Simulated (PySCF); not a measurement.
Al(H)2(OH)(OMe2) (C2H9AlO2), SMILES COC.[AlH2][OH] (of its parts, which are bonded in the computed structure), neutral, multiplicity 1.

The structure is a stationary point at PBE0-D3(BJ)/def2-SVP. The structure was generated by enumeration; whether it is a known compound was not checked.

Two levels are set side by side: PBE/def2-TZVP (PySCF) and PBE0/def2-TZVP (PySCF). Same geometry, gas phase. Differences are taken from unrounded values.

```json
[
 {"quantity": "orbital gap (eV)", "PBE": "5.53"},
 {"quantity": "highest occupied level (eV)", "PBE": "-5.82"},
 {"quantity": "lowest empty level (eV)", "PBE": "-0.30"},
 {"quantity": "dipole moment (D)", "PBE": "4.31"},
 {"quantity": "mean polarisability (bohr³)", "PBE": "64.4"}
]
```

Question: These are the PBE values. What does PBE0 give? (The exact figures need the calculation; the answer reports its results.)

Answer: 
```
quantity                      PBE0  PBE minus PBE0
---------------------------  -----  --------------
orbital gap (eV)              7.68           -2.15
highest occupied level (eV)  -7.14            1.32
lowest empty level (eV)       0.54           -0.84
dipole moment (D)             4.43           -0.12
mean polarisability (bohr³)   61.4             3.0
```

PBE's occupied levels lie high since its potential decays too fast outside the molecule; exact exchange lowers them and widens the gap. Loosely held outer electrons make PBE densities more polarisable. Differences between two approximate levels are no errors against the true value.

Rough cost on one machine, each run with all the roots and properties that it gave: PBE0 against PBE within a factor of 2.
